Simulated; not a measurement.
Born–Oppenheimer molecular dynamics of AlBFH$_{5}$O (9 atoms, charge 0, multiplicity 1). It starts at the highest image of a converged band. Of that band: The profile has 2 maxima (images 2, 6) with wells between them (image 3): this band takes more than one step, which may be the mechanism or a detour left from its start path. A vibrational analysis at the climbing image gives one clearly imaginary mode, 909i cm⁻¹: a first-order saddle point.

These are results of RKS B3LYP-D4/def2-SVP, not measurements.

```
ensemble                      : NVE (velocity Verlet)
time step                     : 0.5 fs
steps asked                   : 200
starting velocities drawn for : 300 K
seed                          : 8434
```

First frame:

```xyz
9
Properties=species:S:1:pos:R:3
B -0.126 -0.141 0.105
F 0.510 -0.102 1.635
H 0.755 0.177 -0.658
H -1.167 0.470 0.133
O -0.262 -1.618 0.321
Al -0.792 -3.086 -0.424
H -0.624 -4.375 0.464
H -1.379 -3.006 -1.881
H 0.253 -1.157 1.402
```

(1) How far do the bonds stretch over the last three quarters of this one trajectory? (Pairs bonded in most of those frames.)

Results:

(1) 
```
  bond  mean (Å)  spread (Å)  shortest  longest
 B1–F2     1.380       0.093      1.24     1.56
 B1–H3     1.214       0.016      1.19     1.24
 B1–H4     1.214       0.022      1.17     1.25
O5–Al6     1.753       0.074      1.64     1.87
 O5–H9     0.974       0.013      0.95     1.00
Al6–H7     1.578       0.030      1.54     1.63
Al6–H8     1.571       0.006      1.56     1.58
```

Mean temperature of the second half: 545 K. The conserved energy stayed within 0.14 meV per atom of its start (net change 0.082 meV per atom), so the integration is sound. The kinetic energy rose, since the run started high on the potential surface and went downhill. It ends in pieces (AlH3O + BFH2), so much of that is their flight and rotation, not heat. A run of 0.1 ps of so small a system gives no equilibrium averages. The orbitals stay closed-shell, which can raise the energy where a bond breaks towards radicals; this wasn't checked here.

The run took 5.7 min on 2 threads of Arm Neoverse V1, on a shared host, peak memory 0.16 GiB.
